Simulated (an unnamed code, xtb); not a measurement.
# C3H6Mg: which of two isomers lies lower

We compare a, `C/C=[CH]/[MgH]`, a singlet, with b, `C/C=[CH]\[MgH]`, a singlet. Both are isolated molecules in the gas phase, relaxed with PBE0-D3(BJ)/def2-SVP.

Problem. Estimate which is lower in electronic energy at CCSD(T)/def2-TZVP, and by roughly how much.

Solution. Too close to call at this level: CCSD(T)/def2-TZVP gives E(b) − E(a) = −0.04 kcal/mol.

The same difference at several levels:

```tsv
level	geometry	E(b) − E(a) (kcal/mol)	departure from the last row (kcal/mol)	job, with rough time for the two
PBE0-D3(BJ)/def2-SVP	PBE0-D3(BJ)/def2-SVP	−0.31	−0.27	optimisation, 59 s
HF/def2-TZVP	PBE0-D3(BJ)/def2-SVP	+0.36	+0.40	part of the CCSD(T) run
MP2/def2-TZVP	PBE0-D3(BJ)/def2-SVP	+0.02	+0.06	part of the CCSD(T) run
CCSD(T)/def2-TZVP	PBE0-D3(BJ)/def2-SVP	−0.04		single point, 74 s
```

As drawn, both hold the same kinds of bond in the same numbers.

The largest departure from CCSD(T)/def2-TZVP is that of HF/def2-TZVP, 0.40 kcal/mol. Levels run at GFN2-xTB geometries aren't shown.

With harmonic frequencies from PBE0-D3(BJ)/def2-SVP (ideal gas, rigid rotor, one conformer each, 298.15 K, 1 atm): on the last row, ΔE + ΔZPE = −0.01, ΔH = −0.12, ΔG = −0.02 kcal/mol.

The correlated steps freeze 4 core orbitals; the last core shell of Mg is correlated, in a basis made for valence electrons. Programs: unnamed code; the last row on 2 threads of Intel(R) Xeon(R) Platinum 8259CL CPU @ 2.50GHz (Skylake/Cascade Lake) on a shared host.
